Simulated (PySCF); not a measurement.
Ga2(mu-Cl)2(Me)4 (C₄H₁₂Cl₂Ga₂), SMILES [CH3][Ga]([CH3])[Cl].[CH3][Ga]([CH3])[Cl] (of the two monomers; the molecule is their bridged dimer), neutral, multiplicity 1.

The structure is a stationary point at PBE0-D3(BJ)/def2-SVP. The isomer is the one that the SMILES or the coordinates give; other isomers of the formula were not compared.

Two levels are set side by side: TDA-PBE/def2-SVP (PySCF) and TDA-CAM-B3LYP/def2-SVP (PySCF). Vertical, same geometry. The lowest singlet is HOMO→LUMO 100 % with PBE and HOMO→LUMO 91 % with the other functional; states are paired by order. Differences are taken from unrounded values.

```csv
quantity,TDA-CAM-B3LYP
lowest singlet excitation (eV),7.04
lowest triplet excitation (TDA) (eV),6.79
first bright state (f over 0.05) (eV),7.78
its oscillator strength,0.21
```

Question: What does TDA-PBE give, and how far is it from TDA-CAM-B3LYP? (An estimate is asked for; the answer gives what the named calculation found.)

Answer: 
| quantity | TDA-PBE | TDA-PBE minus TDA-CAM-B3LYP |
|---|---|---|
| lowest singlet excitation (eV) | 5.92 | -1.12 |
| lowest triplet excitation (TDA) (eV) | 5.79 | -1.01 |
| first bright state (f over 0.05) (eV) | 6.46 | -1.32 |
| its oscillator strength | 0.10 | -0.11 |

Functionals without exact exchange tend to place singlet excitations lower, as here. Differences between two approximate levels are no errors against the true value.

Rough cost on one machine, each run with all the roots and properties that it gave: TDA-CAM-B3LYP against TDA-PBE about 5 times.
